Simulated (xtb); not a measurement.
xtb input (GFN-FF):

```bash
xtb mol.xyz --gfnff --opt tight --chrg 0 --uhf 0
```
mol.xyz:
```
20

Ge    -0.35886685    -0.09731363    -0.31839064
C     -0.87076108    -1.11875160     1.28126638
C     -0.26393696     1.82161799     0.13088542
C     -1.69420801    -0.34970276    -1.74685329
C      1.39668773    -0.72106253    -0.96560861
H     -1.83625724    -0.78274439     1.66180548
H     -0.94208145    -2.18284799     1.05250426
H     -0.11665214    -0.97643315     2.05545382
H      0.12738410     2.39922293    -0.70791393
H     -1.25644660     2.20312309     0.37453299
H      0.37961677     1.97375016     0.99742597
H     -2.67634276    -0.00725077    -1.41814880
H     -1.77084159    -1.40386178    -2.01659982
H     -1.41490770     0.21332124    -2.63852280
H      1.30580389    -1.72258051    -1.38845288
H      2.11539519    -0.76821780    -0.14718299
H      1.78331987    -0.05867673    -1.74167038
O      2.41362960     0.53045437     2.20827499
H      2.51588642     1.21683285     2.87591768
H      2.55413520     0.97415710     1.36501220
```

Output:

```
           -------------------------------------------------
          |                Calculation Setup                |
           -------------------------------------------------

molecular fragmentation (1/2 indicates fragments):
11111111111111111222
# atoms in fragment 1/2:    17     3
 fragment masses (1/2) :      132.77       18.02
CMA distance (Bohr)    :   7.217
constraining FC (au)   :  0.0500

          ==================== Thresholds ====================
          CN  :   150.00000
          rep :   500.00000
          disp:  2500.00000
          HB1 :   250.00000
          HB2 :   450.00000

          Pauling EN used:
          Z : 1  EN :  2.20
          Z : 6  EN :  2.55
          Z : 8  EN :  3.44
          Z :32  EN :  2.01
          electric field strengths (au): 0.000

           -------------------------------------------------
          |           Force Field Initialization            |
           -------------------------------------------------

          distances ...
          ----------------------------------------
          generating topology and atomic info file ...
          pair mat ...
          computing topology distances matrix with Floyd-Warshall algo ...
          making topology EEQ charges ...
          #fragments for EEQ constrain: 2
          ----------------------------------------
          generating topology and atomic info file ...
          pair mat ...
          computing topology distances matrix with Floyd-Warshall algo ...
          making topology EEQ charges ...
          rings ...
          # BATM   180
          # H in HB   2

  atom   neighbors  erfCN metchar sp-hybrid imet pi  qest     coordinates
    1  Ge      4    3.45   0.02         3    0    0   0.144   -0.678160   -0.183896   -0.601671
    2  C       4    3.48   0.00         3    0    0  -0.083   -1.645500   -2.114134    2.421243
    3  C       4    3.48   0.00         3    0    0  -0.083   -0.498769    3.442359    0.247338
    4  C       4    3.48   0.00         3    0    0  -0.083   -3.201589   -0.660842   -3.301074
    5  C       4    3.48   0.00         3    0    0  -0.083    2.639357   -1.362611   -1.824736
    6  H       1    0.97   0.00         0    0    0   0.016   -3.470023   -1.479173    3.140357
    7  H       1    0.97   0.00         0    0    0   0.016   -1.780276   -4.124985    1.988945
    8  H       1    0.97   0.00         0    0    0   0.016   -0.220441   -1.845191    3.884245
    9  H       1    0.97   0.00         0    0    0   0.016    0.240721    4.533874   -1.337763
   10  H       1    0.97   0.00         0    0    0   0.016   -2.374340    4.163299    0.707765
   11  H       1    0.97   0.00         0    0    0   0.016    0.717372    3.729847    1.884862
   12  H       1    0.97   0.00         0    0    0   0.016   -5.057555   -0.013702   -2.679913
   13  H       1    0.97   0.00         0    0    0   0.016   -3.346406   -2.652914   -3.810821
   14  H       1    0.97   0.00         0    0    0   0.016   -2.673788    0.403119   -4.986085
[...]

 selected bond angles (degree)
 --------------------
C3-Ge1-C2=109.64               C4-Ge1-C2=109.39               C4-Ge1-C3=109.29               C5-Ge1-C2=109.50
C5-Ge1-C3=109.63               C5-Ge1-C4=109.37               H6-C2-Ge1=109.93               H7-C2-Ge1=109.86
H7-C2-H6=109.12                H8-C2-Ge1=109.74               H8-C2-H6=109.13                H8-C2-H7=109.04
H9-C3-Ge1=109.84               H10-C3-Ge1=109.83              H10-C3-H9=109.08               H11-C3-Ge1=109.95
H11-C3-H9=109.06               H11-C3-H10=109.04              H12-C4-Ge1=109.85              H13-C4-Ge1=109.86
H13-C4-H12=109.09              H14-C4-Ge1=109.84              H14-C4-H12=109.09              H14-C4-H13=109.09
H15-C5-Ge1=109.84              H16-C5-Ge1=109.84              H16-C5-H15=109.01              H17-C5-Ge1=109.90
H17-C5-H15=109.10              H17-C5-H16=109.13

 selected dihedral angles (degree)
 ---------------------------------
H6-C2-Ge1-C3= 59.21           H6-C2-Ge1-C4=299.38           H6-C2-Ge1-C5=179.53           H7-C2-Ge1-C3=179.31
H7-C2-Ge1-C4= 59.47           H7-C2-Ge1-C5=299.63           H8-C2-Ge1-C3=299.18           H8-C2-Ge1-C4=179.35
H8-C2-Ge1-C5= 59.50           H9-C3-Ge1-C2=180.11           H9-C3-Ge1-C4=300.01           H9-C3-Ge1-C5= 59.87
H10-C3-Ge1-C2=300.08          H10-C3-Ge1-C4= 59.98          H10-C3-Ge1-C5=179.84          H11-C3-Ge1-C2= 60.08
H11-C3-Ge1-C4=179.98          H11-C3-Ge1-C5=299.84          H12-C4-Ge1-C2= 60.10          H12-C4-Ge1-C3=300.05
H12-C4-Ge1-C5=180.02          H13-C4-Ge1-C2=300.09          H13-C4-Ge1-C3=180.04          H13-C4-Ge1-C5= 60.02
H14-C4-Ge1-C2=180.09          H14-C4-Ge1-C3= 60.04          H14-C4-Ge1-C5=300.02          H15-C5-Ge1-C2= 60.33
H15-C5-Ge1-C3=180.65          H15-C5-Ge1-C4=300.46          H16-C5-Ge1-C2=300.45          H16-C5-Ge1-C3= 60.77
H16-C5-Ge1-C4=180.58          H17-C5-Ge1-C2=180.37          H17-C5-Ge1-C3=300.69          H17-C5-Ge1-C4= 60.50

 CMA Distance (Angstroems)
 ---------------------------
R(CMA):  3.7458
           -------------------------------------------------
          |                Final Singlepoint                |
           -------------------------------------------------
         :::::::::::::::::::::::::::::::::::::::::::::::::::::
         ::                     SUMMARY                     ::
         :::::::::::::::::::::::::::::::::::::::::::::::::::::
         :: total energy              -2.544063937042 Eh    ::
         :: gradient norm              0.000528544112 Eh/a0 ::
         ::.................................................::
         :: bond energy               -2.567420286654 Eh    ::
         :: angle energy               0.010021005083 Eh    ::
         :: torsion energy             0.000001904803 Eh    ::
         :: repulsion energy           0.122903211806 Eh    ::
         :: electrostat energy        -0.098746533636 Eh    ::
         :: dispersion energy         -0.010578506233 Eh    ::
         :: HB energy                  0.000000000000 Eh    ::
         :: XB energy                  0.000000000000 Eh    ::
         :: bonded atm energy         -0.000244732212 Eh    ::
         :: external energy            0.000000000000 Eh    ::
         :: add. restraining           0.000000000000 Eh    ::
         :: total charge               0.000000000000 e     ::
         :::::::::::::::::::::::::::::::::::::::::::::::::::::

           -------------------------------------------------
          |                Property Printout                |
           -------------------------------------------------

molecular dipole:
                 x           y           z       tot (Debye)
 q only:        0.221       0.553       0.213       1.607
           -------------------------------------------------
          |                Geometry Summary                 |
           -------------------------------------------------

      molecular mass/u    :      150.7810692
   center of mass at/Å    :       -0.0216532      -0.0078785      -0.0408250
  moments of inertia/u·Å² :        0.1748488E+03   0.3960919E+03   0.3965767E+03
rotational constants/cm⁻¹ :        0.9641264E-01   0.4255991E-01   0.4250787E-01

 * 18 selected distances

     #   Z          #   Z                                           value/Å
     1  32 Ge       2   6 C                                       1.9459262
     1  32 Ge       3   6 C                                       1.9463458 (max)
     1  32 Ge       4   6 C                                       1.9452280
     1  32 Ge       5   6 C                                       1.9460174
     2   6 C        6   1 H                                       1.0865335
     2   6 C        7   1 H                                       1.0864758
     2   6 C        8   1 H                                       1.0861358
     3   6 C        9   1 H                                       1.0866737
     3   6 C       10   1 H                                       1.0866220
     3   6 C       11   1 H                                       1.0864622
     4   6 C       12   1 H                                       1.0865946
     4   6 C       13   1 H                                       1.0865553
     4   6 C       14   1 H                                       1.0865718
     5   6 C       15   1 H                                       1.0865075
     5   6 C       16   1 H                                       1.0862826
     5   6 C       17   1 H                                       1.0866225
    18   8 O       19   1 H                                       0.9707969 (min)
    18   8 O       20   1 H                                       0.9708274

 * 3 distinct bonds (by element types)

   Z      Z             #   av. dist./Å        max./Å        min./Å
   1 H    6 C          12     1.0865031     1.0866737     1.0861358
   1 H    8 O           2     0.9708122     0.9708274     0.9707969
   6 C   32 Ge          4     1.9458794     1.9463458     1.9452280

optimized geometry written to: xtbopt.xyz

           -------------------------------------------------
          | TOTAL ENERGY               -2.544063937042 Eh   |
          | GRADIENT NORM               0.000528544112 Eh/α |
           -------------------------------------------------
########################################################################
[WARNING] Runtime exception occurred
-1- gfnff_setup: Could not read topology file.
########################################################################

------------------------------------------------------------------------
------------------------------------------------------------------------
 total:
 SCF:
 ANC optimizer:
Note: The following floating-point exceptions are signalling: IEEE_UNDERFLOW_FLAG IEEE_DENORMAL
normal termination of xtb
```
